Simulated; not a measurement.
A search over several starts for the lowest SCF solution of trans-PtMe2(CNMe)2 (C6H12N2Pt) at the given spin, in a small basis.

```yaml
crystal:
  periodic: [false, false, false]
  atoms:
    - {symbol: Pt, position_ang: [-0.000877, 0.002298, -0.021939]}
    - {symbol: C, position_ang: [2.143232, -0.008217, -0.033955]}
    - {symbol: H, position_ang: [2.527924, -0.079463, 0.999121]}
    - {symbol: H, position_ang: [2.569371, 0.905175, -0.479392]}
    - {symbol: H, position_ang: [2.553205, -0.863436, -0.595842]}
    - {symbol: C, position_ang: [0.003240, 1.931019, -0.015562]}
    - {symbol: N, position_ang: [0.004644, 3.099562, -0.007396]}
    - {symbol: C, position_ang: [0.005656, 4.502085, 0.008627]}
    - {symbol: H, position_ang: [0.860974, 4.875896, 0.591148]}
    - {symbol: H, position_ang: [-0.924154, 4.879527, 0.459827]}
    - {symbol: H, position_ang: [0.082376, 4.890907, -1.017771]}
    - {symbol: C, position_ang: [-2.144894, 0.006219, 0.003798]}
    - {symbol: H, position_ang: [-2.511457, -0.028322, 1.045316]}
    - {symbol: H, position_ang: [-2.571758, -0.863020, -0.522646]}
    - {symbol: H, position_ang: [-2.571667, 0.908464, -0.463472]}
    - {symbol: C, position_ang: [-0.004550, -1.927663, -0.012266]}
    - {symbol: N, position_ang: [-0.005266, -3.096172, -0.002302]}
    - {symbol: C, position_ang: [-0.004096, -4.498728, 0.014294]}
    - {symbol: H, position_ang: [-0.874934, -4.874238, 0.572165]}
    - {symbol: H, position_ang: [0.913279, -4.873929, 0.492040]}
    - {symbol: H, position_ang: [-0.050249, -4.887976, -1.013783]}
basis:
  gaussian: {orbitals: def2-SVP}
magnetization: {spin_polarized: true, initial_magnetization: 0}
hamiltonian: {xc: pbe0, dispersion: d4}
output: {orbitals: {seedname: orbitals}}
```

```sh
$ dft run in.yaml --threads 4 --pin off --events-out ev --progress --plain --max-ram 8704MiB
```

Output, abridged:

```
Functional definition: PBE0
2116 factors; integrals over basis functions are off by at most 1.2e-3 eV
mean field evaluation 1: about -12613.9827 eV, gradient 4.8e1 eV
mean field evaluation 2: about -12610.9874 eV, gradient 5.2e1 eV
mean field evaluation 4: about -12625.2424 eV, gradient 4.9e0 eV
mean field evaluation 8: about -12626.0032 eV, gradient 1.0e0 eV
mean field evaluation 16: about -12626.0097 eV, gradient 8.3e-4 eV
mean field -12626.00972174 eV, -463.9972990573 hartree, gradient 2.3e-5 eV, S^2 0.000000; 0 other end points of the search recorded, 0 dependent functions left out
reference -12626.00976687 eV, -463.9973007157 hartree; 40, 40 occupied and 164, 164 virtual orbitals, 2116 factors
Total energy: -12626.44860097 eV, -464.0134275714 hartree
```

Hardware: 4 threads of Arm Neoverse V2 on a shared host. Wall time 8 s, peak host memory 0.97 GiB.

In the def2 sets Pt takes a core potential; there is no spin–orbit coupling.
